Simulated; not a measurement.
Values are calculated unless marked as measured or tabulated.
Rn LXI, configuration [Ar] 3d8. Level of theory: non-relativistic Kohn-Sham, TPSS, spin-polarised, spherical densities, point nucleus; open shells are filled with parallel spins first (spin-orbit coupling, left out, can overturn this in heavy ions); meta-GGA in the generalised Kohn-Sham scheme; relativity is left out, which matters for an element this heavy (a radial shooting solver on a logarithmic mesh with Libxc functionals).

Normalised radial functions P(r) = r R(r), r in bohr:

```
   r/bohr * 3p down, o 4s down (the largest magnitude, 2.65, reaches the edge; | marks zero, & curves that meet)
 0.001188                             * o
 0.001511                             * o
 0.001921                             *  o
 0.002422                             *  o
 0.003079                             |*  o
 0.003914                             |*  o
 0.004936                             |*   o
 0.006275                             | *   o
 0.007978                             |  *  o
  0.01014                             |    *o
  0.01279                             |    o*
  0.01626                             |   o    *
  0.02067                             |o          *
  0.02607                           o |             *
  0.03314                       o     |               *
  0.04212                    o        |               *
  0.05355                    o        |            *
  0.06753                       o     |    *
  0.08585                       *     |o
   0.1091           *                 |         o
   0.1376   *                         |             o
    0.175  *                          |        o
   0.2224         *              o    |
   0.2828           o      *          |
   0.3566        o                *   |
   0.4533              o             *|
   0.5763                       o     *
   0.7268                            o*
   0.9239                             &
```

3p down: eigenvalue -6824.5 eV, 1 radial node at r = 0.0756 bohr, <r> = 0.169 bohr, 90 % of the charge inside 0.250 bohr. 4s down (empty): eigenvalue -3672.2 eV, 3 radial nodes at r = 0.0223, 0.0828, 0.206 bohr, <r> = 0.337 bohr, 90 % of the charge inside 0.473 bohr.

Timing: the run behind this took 0.15 s (wall time) on one thread (processor not recorded).
